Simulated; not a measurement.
A nudged elastic band was laid between two geometries of C₂H₂ClSi (6 atoms, charge 0, multiplicity 2).

Theory: UKS PBE0/def2-SVP.

| Quantity | Value |
| --- | --- |
| movable images | 5 |
| climbing image | yes |
| spring | 5.0 eV/Å² |
| optimiser | lbfgs |
| start path | through a guess of the saddle point |
| force threshold | 0.03 eV/Å |
| iteration limit | 60 |
| end points | relaxed |

First end point:

```xyz
6
Properties=species:S:1:pos:R:3
C 0.721 0.649 -1.503
C 0.342 0.170 -0.447
Si -0.061 -0.635 1.128
Cl -1.831 -1.695 0.984
H 1.044 1.081 -2.435
H -0.172 0.367 2.226
```

Last end point:

```xyz
6
Properties=species:S:1:pos:R:3
C 0.731 0.640 -1.501
C 0.197 0.306 -0.456
Si -0.709 -0.045 1.076
Cl -1.589 -1.915 1.001
H 1.211 0.923 -2.422
H 0.201 0.027 2.255
```

Problem. What changes between the two ends?

Solution. No bond is made or broken. The height of Si3 over the plane of its neighbours goes from 0.56 to -0.56 Å. The two ends are copies of one structure, up to a mirror image or an exchange of like atoms. The height can change sign by an inversion or by a turn that exchanges like atoms.

Problem. What energy profile does the band end with?

Solution. The forces met the threshold. The highest image is number 3 of 0 to 6, 0.40 eV above the ends, which have the same energy within 2 meV. Another band between the same ends (5 images) ends at a top of the same energy, where a vibrational analysis finds 1 clearly imaginary mode.

| image | path coordinate (Å) | energy (eV) | height of Si3 over the plane of its neighbours (Å) |
| --- | --- | --- | --- |
| 0 | 0.00 | 0.00 | 0.56 |
| 1 | 0.22 | 0.03 | 0.47 |
| 2 | 0.43 | 0.23 | 0.25 |
| 3 | 0.65 | 0.40 | 0.00 |
| 4 | 0.87 | 0.22 | -0.26 |
| 5 | 1.10 | 0.03 | -0.48 |
| 6 | 1.32 | 0.00 | -0.56 |

Problem. What is the geometry of the highest image?

Solution. 
```xyz
6
Properties=species:S:1:pos:R:3
C 0.744 0.656 -1.543
C 0.282 0.235 -0.489
Si -0.377 -0.338 1.048
Cl -1.742 -1.866 1.045
H 1.143 1.034 -2.467
H -0.008 0.215 2.359
```

Time of the run: 8.4 min on 1 thread of Intel(R) Xeon(R) Processor @ 2.70GHz, on a shared host, peak memory 0.2 GiB.
